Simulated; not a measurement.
Intended: C₃H₁₀OSi, charge -1, doublet, geometry from GFN2-xTB (a state made from the parent by changing its charge; the spin is typed, not shown lowest) (a gas-phase anion, which may not be bound at this level), the program with CCSD/STO-3G.

Here is a job for the program.
Input:
```yaml
crystal:
  periodic: [false, false, false]
  atoms:
    - {symbol: C, position_ang: [0.25810500, 1.61005659, -1.27897079]}
    - {symbol: Si, position_ang: [-0.12363230, -0.09155022, -0.29900619]}
    - {symbol: C, position_ang: [-0.73203227, -1.88819897, 0.47322274]}
    - {symbol: C, position_ang: [1.69252362, -0.29976757, 0.36371436]}
    - {symbol: O, position_ang: [-1.09534832, 0.79712445, 0.79603221]}
    - {symbol: H, position_ang: [0.96028164, 1.45565335, -2.09936028]}
    - {symbol: H, position_ang: [0.69243198, 2.35867756, -0.61303408]}
    - {symbol: H, position_ang: [-0.64626722, 2.04413102, -1.70290150]}
    - {symbol: H, position_ang: [-0.51617590, -1.96135055, 1.54630561]}
    - {symbol: H, position_ang: [-0.23942836, -2.73445673, -0.00574898]}
    - {symbol: H, position_ang: [-1.80812858, -2.03778082, 0.35411092]}
    - {symbol: H, position_ang: [2.42167298, 0.09159140, -0.34512197]}
    - {symbol: H, position_ang: [1.84613086, 0.23840435, 1.30320670]}
    - {symbol: H, position_ang: [1.95014350, -1.34242788, 0.54781154]}
    - {symbol: H, position_ang: [-1.47860015, 0.25972567, 1.48476329]}
basis:
  gaussian:
  orbitals: STO-3G
total_charge: -1
magnetization: {spin_polarized: true, initial_magnetization: 1}
correlation: {method: ccsd}
```

What the program printed (banner, timings and long lists left out):

```
Error: YAML parse error: error: line 20 column 11: `gaussian:` is empty; name the basis at `orbitals`, or remove the key
  --> <input>:20:11
   |
18 |     - {symbol: H, position_ang: [-1.47860015, 0.25972567, 1.48476329]}
19 | basis:
20 |   gaussian:
   |           ^ `gaussian:` is empty; name the basis at `orbitals`, or remove the key
21 |   orbitals: STO-3G
22 | total_charge: -1
   |
```

### Question
Diagnose this run.

### Answer
The block under gaussian lost its indent. The program stops before any SCF cycle: `Error: YAML parse error: error: line 20 column 11: 'gaussian:' is empty; name the basis at 'orbitals', or remove the key`. Mend: indent orbitals under gaussian.
```diff
   gaussian:
-  orbitals: STO-3G
+    orbitals: STO-3G
 total_charge: -1
```
The mended run converges to -477.56332 Eh.
